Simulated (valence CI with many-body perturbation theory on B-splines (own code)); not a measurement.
Results of a calculation; reference values are marked as such.
## A CI+MBPT run for Md⁶⁸⁺

Method: configuration interaction combined with many-body perturbation theory (CI+MBPT): five valence electrons over a frozen Dirac-Fock core [Ar] 3d10, a basis of 11 s, 11 p, 10 d, 8 f, 5 g, 2 h functions for each j, with the one-electron correlation potential Σ1 (screened to all orders), the two-electron term Σ2, the three-electron term Σ3, Breit, model QED; selected single and double excitations, second order for the rest, scaled by the run's own slope (own B-spline code, finite nucleus).

Command, and the settings that its task file holds:

```sh
python run_cv.py task.json out
```

```
atom Md  Z=101  mass_number=258  rms_radius_fm=5.8921
core [Ar] 3d10
valence 4s2 4p3
avg = 1
basis = M
breit = 1
cap = 32000
capref = 2000
cscale = 1
de = 0.0
dress = 0
eps = 2e-08
extrap = 1
h = 0.27
hh = 1
l2 = 3
lcore = 6
maxit = 60
n2 = 5
natural = 1
nlev = 150
nno = [5, 5, 5, 4, 2, 1]
nroot = 36
nsp = [6, 6, 5, 4, 3, 1]
pt2 = 1
qed = 1
rpa = 1
s1 = 1
s2 = 1
s3 = 1
screen = 1
tol = 2e-05
whole = 1
```

It took 4.9 min on 1 thread of Arm Neoverse V2, with other jobs on the host.

Log. The first blocks belong to the next ion, which gives the ionisation energy. Fields: 2J, parity (1 odd), roots, reference size, generating configurations, candidates as configurations/state functions, variational space P, stored matrix elements, Davidson steps; e2 is the range of second-order energies in hartree. The first line gives the box (bohr), its intervals, the orbitals and the steps of their self-consistent field. Window is the range of levels sought, series limit the energy at which the first omitted orbital would enter, core excitation an estimate of the first excitation out of the core, left out the lowest levels not solved, and shifts from estimates the range by which levels moved from their first estimate, all in cm⁻¹.

```
rmax 3.4 intervals 57 orbitals 83 references ['4s2 4p3', '4s2 4p2 4d', '4s 4p4', '4s2 4p2 4f', '4s2 4p 4d2'] scf 3 t 1.4
2J=0 par=0 roots 2 ref 22 generators 5 cand 12758/20285 P 2313/3200 nnz 1.4e+06 it 5
2J=0 par=0 roots 2 ref 22 generators 8 cand 14563/24879 P 3605/5234 nnz 3.1e+06 it 5
   second order: generators 12 cand 23270/45089 e2 -0.00004 -0.00001
reference levels 1262, estimated 654, window 11999837 1/cm; series limit 29412797, core excitation 27018232
2J=3 par=1 roots 22 ref 145 generators 23 cand 70074/811255 P 1595/6668 nnz 4.5e+06 it 8
2J=3 par=1 roots 22 ref 145 generators 49 cand 99882/1464431 P 6189/31999 nnz 5.9e+07 it 11
   second order: generators 68 cand 115563/1775580 e2 -0.00899 -0.00245
2J=3 par=0 roots 24 ref 102 generators 29 cand 82112/1068271 P 1672/7186 nnz 5.1e+06 it 7
2J=3 par=0 roots 24 ref 102 generators 59 cand 107308/1623337 P 6616/32000 nnz 5.3e+07 it 8
   second order: generators 91 cand 154876/2672337 e2 -0.01114 -0.00361
2J=5 par=0 roots 25 ref 113 generators 27 cand 82005/1301279 P 1455/7200 nnz 5.3e+06 it 9
2J=5 par=0 roots 25 ref 113 generators 59 cand 108828/2181630 P 5887/31991 nnz 5.6e+07 it 9
   second order: generators 87 cand 153512/3439742 e2 -0.01274 -0.00461
2J=5 par=1 roots 20 ref 163 generators 19 cand 68180/1012368 P 1447/7075 nnz 5.4e+06 it 9
2J=5 par=1 roots 20 ref 163 generators 47 cand 99626/1850143 P 5404/31995 nnz 6.5e+07 it 9
   second order: generators 63 cand 122311/2423642 e2 -0.01198 -0.00442
2J=1 par=1 roots 14 ref 86 generators 22 cand 72505/496387 P 2097/6400 nnz 3.7e+06 it 7
2J=1 par=1 roots 14 ref 86 generators 40 cand 90508/761871 P 8262/31997 nnz 5.3e+07 it 8
   second order: generators 60 cand 104984/952140 e2 -0.00455 -0.00152
2J=7 par=1 roots 16 ref 152 generators 15 cand 62957/889973 P 1303/6399 nnz 4.5e+06 it 8
2J=7 par=1 roots 16 ref 152 generators 43 cand 99102/2031225 P 5459/31988 nnz 6.3e+07 it 9
   second order: generators 57 cand 112719/2386111 e2 -0.00876 -0.00470
2J=1 par=0 roots 15 ref 62 generators 29 cand 82481/598853 P 2307/6387 nnz 3.4e+06 it 5
2J=1 par=0 roots 15 ref 62 generators 51 cand 100649/859138 P 9152/31996 nnz 4.4e+07 it 6
   second order: generators 81 cand 138751/1402520 e2 -0.00563 -0.00231
2J=7 par=0 roots 20 ref 93 generators 23 cand 81331/1394457 P 1304/6987 nnz 5.3e+06 it 6
2J=7 par=0 roots 20 ref 93 generators 50 cand 110958/2377395 P 5496/31966 nnz 5.8e+07 it 10
   second order: generators 76 cand 144572/3647340 e2 -0.00906 -0.00686
2J=9 par=0 roots 14 ref 64 generators 18 cand 72791/1202819 P 1401/6399 nnz 4.5e+06 it 8
...
2J=11 par=1 roots 3 ref 74 generators 19 cand 74099/1370041 P 5600/32000 nnz 6.6e+07 it 5
   second order: generators 38 cand 96727/1908330 e2 -0.00319 -0.00230
2J=11 par=0 roots 5 ref 30 generators 11 cand 59688/956926 P 1549/6400 nnz 4.2e+06 it 5
2J=11 par=0 roots 5 ref 30 generators 22 cand 84899/1691727 P 5116/31955 nnz 7.2e+07 it 7
   second order: generators 37 cand 109762/2445385 e2 -0.00397 -0.00269
2J=13 par=0 roots 2 ref 10 generators 6 cand 38699/511500 P 1957/6397 nnz 4e+06 it 4
2J=13 par=0 roots 2 ref 10 generators 13 cand 63261/1117779 P 5699/31949 nnz 7.4e+07 it 5
   second order: generators 30 cand 92785/1797606 e2 -0.00254 -0.00160
left out: unestimated 13959362, estimated 12670110, shifts from estimates -1370 to 170
operators 2.7
```

The Davidson iterations converged.

No measured spectrum was set against this ion. As an estimate, large intervals hold to a few tenths of a per cent, small ones and those within an open d or f shell to about a per cent. Among the levels kept, up to 2100 cm⁻¹ of a level comes from second order outside the variational space, and about a tenth of that is noise between levels of different J, which matters for small intervals.

* Valence energy: -1037.014 hartree
* Ionisation energy: 4975.8 eV (NIST: 4970 ± 50 eV (theoretical))
* Reference configurations for the orbitals: 4s2 4p3, 4s2 4p2 4d, 4s 4p4, 4s2 4p2 4f, 4s2 4p 4d2
* Radial orbitals: 83
* Box radius: 3.362 bohr
* Largest variational space: 32000
* Lowest levels: (4s^2 4p1/2^2 4p3/2) J=3/2 0.00, (4s^2 4p1/2^2 4d3/2) J=3/2 2054.7, (4s^2 4p1/2^2 4d5/2) J=5/2 2970.6, (4s^2 4p1/2 4p3/2^2) J=3/2 4114.4, (4s^2 4p1/2 4p3/2^2) J=5/2 4177.9, (4s^2 4p1/2 4p3/2^2) J=1/2 4266.1, (4s^2 4p1/2^2 4f5/2) J=5/2 5196.1, (4s^2 4p1/2^2 4f7/2) J=7/2 5481.1, (4s 4p1/2^2 4p3/2^2) J=5/2 5551.7, (4s 4p1/2^2 4p3/2^2) J=1/2 5745.0, (4s 4p1/2^2 4p3/2^2) J=3/2 5759.4, (4s^2 4p1/2 4p3/2 4d3/2) J=5/2 [a] 6153.1, (4s^2 4p1/2 4p3/2 4d3/2) J=3/2 [a] 6165.5, (4s^2 4p1/2 4p3/2 4d3/2) J=1/2 [a] 6165.6 × 10³ cm⁻¹

Levels are named by their leading jj configuration (3d3/2^4 stands for four electrons in 3d with j = 3/2), which in mixed levels can hold well under half, so a name can repeat and another be missing. Letters in brackets count levels of one name in rising energy.
